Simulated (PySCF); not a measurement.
Ga(F)(OH)2(OH2) (FGaH4O3), SMILES O.[F][Ga]([OH])[OH] (of its parts, which are bonded in the computed structure), neutral, multiplicity 1. Atoms are numbered in the order given.

```xyz
9

Ga     0.1518    -0.1189    -0.1242
F      1.2455     1.2075     0.3295
O      0.6391    -1.7983     0.2430
H      1.4081    -1.8469     0.8252
O     -1.0379     0.2260    -1.4340
H     -1.1244    -0.4682    -2.0980
O     -1.2729     0.6652     1.2098
H     -1.9513     0.8750     0.5401
H     -0.8730     1.5141     1.4664
```
Charge 0, spin multiplicity 1.

Coordinates come from a B3LYP-D3(BJ)/def2-SVP optimisation. Other conformers were not sampled.

Computed with CAM-B3LYP/def2-TZVP (PySCF).

ESP charges are fitted to the potential on shells at 1.4 to 2.0 van der Waals radii. Atomic charges (e):

| atom | Mulliken | ESP fit | IAO | meta-Löwdin |
|---|---|---|---|---|
| Ga1 | 0.74 | 1.08 | 1.24 | 1.15 |
| F2 | -0.43 | -0.49 | -0.57 | -0.55 |
| O3 | -0.56 | -0.78 | -0.78 | -0.73 |
| H4 | 0.31 | 0.40 | 0.36 | 0.34 |
| O5 | -0.61 | -0.85 | -0.81 | -0.76 |
| H6 | 0.32 | 0.44 | 0.36 | 0.34 |
| O7 | -0.51 | -0.67 | -0.60 | -0.56 |
| H8 | 0.38 | 0.44 | 0.40 | 0.38 |
| H9 | 0.37 | 0.44 | 0.40 | 0.38 |
